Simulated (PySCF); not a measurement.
Adding and removing an electron: AtC

B97-3; PySCF, scalar-relativistic core potentials, basis sets At def2-SVPD with ECP60, C def2-SVPD. Neutral (UKS): doublet (π ↑), Re = 2.151 Å, ωe = 588 cm⁻¹, De = 2.56 eV, HOMO -6.43 eV, LUMO -3.61 eV.

AtC⁻ (UKS): triplet (π ↑↑), Re = 2.398 Å, ωe = 354 cm⁻¹. The energies at the minima are -300.40428 hartree for AtC and -300.47312 for AtC⁻.

(1) Work out the adiabatic electron affinity, without and with harmonic zero-point energies (1 hartree = 27.2114 eV, 1 eV = 8065.5 cm⁻¹), and the change of the bond length.

Spin–orbit coupling is left out, which matters for elements this heavy, above all for dissociation energies. States were picked by a PBE0 search and need not be the measured ground states.

Answers

(1) At B97-3: 0.06884 hartree = 1.873 eV between the minima; the zero-point term (588.0 − 354.0)/2 cm⁻¹ = +0.015 eV makes it 1.888 eV. Re changes by +24.7 pm against the neutral. The electron enters a π orbital, and the longer bond of the ion fits an antibonding orbital, or a change in how ionic the bond is.
